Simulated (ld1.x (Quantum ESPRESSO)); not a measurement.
## Scattering properties, TM potential for manganese

manganese (Mn), norm-conserving Troullier–Martins (Kleinman–Bylander form), made with ld1.x (Quantum ESPRESSO) 7.5 (PBE, fully relativistic). Core [Ar], reference 3d5 4s1.5 4p0.5. Waves: 4s (bound): rc 2.20 bohr; 4p (bound): rc 2.20 bohr; 3d (bound): rc 1.90 bohr; 4f channel at 0.3 Ry: rc 2.10 bohr. Local part: the f channel. Core correction: Bessel-smoothed model core inside 1.85 bohr.

Open shells are filled in proportion to 2j + 1 (rel_dist='average').

The phase is arctan(r·u′/u) with u = r·R(r), unwrapped; energies in Ry, scanned from -3 to 5 Ry. A pole is an energy at which the radial function vanishes at the test radius. The pseudo phase is shifted by a multiple of π to meet the all-electron one at the reference energy, and phase errors are pseudo minus all-electron; the curves can meet again beyond the range given. Levels narrower than the energy grid can be missing from the lists of poles. Where the grid stepped over a known ghost or core level, its pole and its step of π were put in at the level’s energy.

| channel | radius (bohr) | reference energy (Ry) | poles, all-electron | poles, pseudo | unbroken range about the reference energy with phases within 0.05 rad | phase error 1 Ry above the reference energy (rad) |
| --- | --- | --- | --- | --- | --- | --- |
| s | 2.40 | -0.41 | 2.40 | -0.75, 2.51 | above -0.7 | +0.018 |
| p1/2 | 2.40 | -0.13 | 3.44 | 1.59 | below 0.4 | -0.173 |
| p3/2 | 2.40 | -0.13 | 3.50 | 1.53 | below 0.4 | -0.205 |
| d3/2 | 2.40 | -0.56 | -0.34 | -0.34 | below 1.5 | +0.006 |
| d5/2 | 2.40 | -0.55 | -0.33 | -0.33 | below 1.5 | +0.006 |
| f5/2 | 2.40 | 0.30 | none | none | the whole range | +0.000 |
| f7/2 | 2.40 | 0.30 | none | none | the whole range | +0.000 |

Note: ghost state, extra bound levels that the all-electron valence spectrum of the same l lacks: s at -10.2 eV. A true bound ghost makes a file unfit for plane-wave use.

Phases in the s channel:

```tsv
E (Ry)	all-electron	pseudo
-3.00	1.278	4.412
-2.52	1.238	4.370
-2.04	1.179	4.309
-1.56	1.082	4.207
-1.08	0.896	4.008
-0.60	0.458	0.471
-0.12	-0.436	-0.425
0.36	-1.054	-1.035
0.84	-1.306	-1.290
1.32	-1.431	-1.417
1.80	-1.506	-1.494
2.28	-1.559	-1.549
2.76	-1.601	-1.592
3.24	-1.639	-1.631
3.72	-1.675	-1.669
4.20	-1.714	-1.712
4.68	-1.761	-1.765
```

Cost: the calculation behind this took 1.7 s on one thread (processor not recorded).
